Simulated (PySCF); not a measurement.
Isomers of C3H13NOSi2, one GFN2-xTB conformer each. Single-point energies are computed at PBE0/pcSseg-1 (PySCF, gas phase, no added dispersion term), electronic only.

Question: Rank them by PBE0/pcSseg-1 energy, lowest first (kcal/mol).
A. `[CH3:1][CH2:2][CH2:3][Si@H:4]([NH2:5])[O:6][SiH3:7]` with C1–C2–C3–Si4 -177°, C2–C3–Si4–N5 167°, C3–Si4–N5–H -167° and 55°, C3–Si4–O6–Si7 48°
B. `[CH3:1][CH:2]([CH3:3])[O:4][SiH2:5][SiH2:6][NH2:7]` with C1–C2–O4–Si5 -57°, C2–O4–Si5–Si6 -169°, O4–Si5–Si6–N7 -175°, Si5–Si6–N7–H 176° and -47°
C. `[CH3:1][O:2][SiH2:3][CH2:4][N:5]([CH3:6])[SiH3:7]` with C1–O2–Si3–C4 -175°, O2–Si3–C4–N5 -111°, Si3–C4–N5–C6 71°

Answer: A (0.0), B (42.8), C (63.4).

As drawn, the lowest has an N–H bond, which the highest lacks. GFN2-xTB itself gives, in the same order: 0.0, 37.6, 39.9. Both levels put the same isomer lowest; measured from each level's own lowest isomer, the values differ by up to 23.5 kcal/mol (CO[SiH2]CN(C)[SiH3]: 39.9 against 63.4).

Which frontier levels, dipoles and rotational constants go with these structures?

```json
{"SMILES": "CCC[Si@H](N)O[SiH3]", "HOMO (eV, PBE0/pcSseg-1)": "-7.29", "LUMO (eV)": "0.51", "dipole (D)": "1.18", "A, B, C (MHz)": "1955, 1080, 761.8"}
{"SMILES": "CC(C)O[SiH2][SiH2]N", "HOMO (eV, PBE0/pcSseg-1)": "-7.13", "LUMO (eV)": "-0.38", "dipole (D)": "1.07", "A, B, C (MHz)": "4442, 722.9, 649.6"}
{"SMILES": "CO[SiH2]CN(C)[SiH3]", "HOMO (eV, PBE0/pcSseg-1)": "-6.07", "LUMO (eV)": "0.57", "dipole (D)": "1.45", "A, B, C (MHz)": "4806, 716.4, 664.3"}
```

Time and hardware: 3 timed runs behind this (PBE0/pcSseg-1 NMR shielding; inputs of 20 atoms) needed 32 to 97 s of wall time each, on one thread of various Arm Neoverse and Intel Xeon processors. The hosts were shared with other jobs.
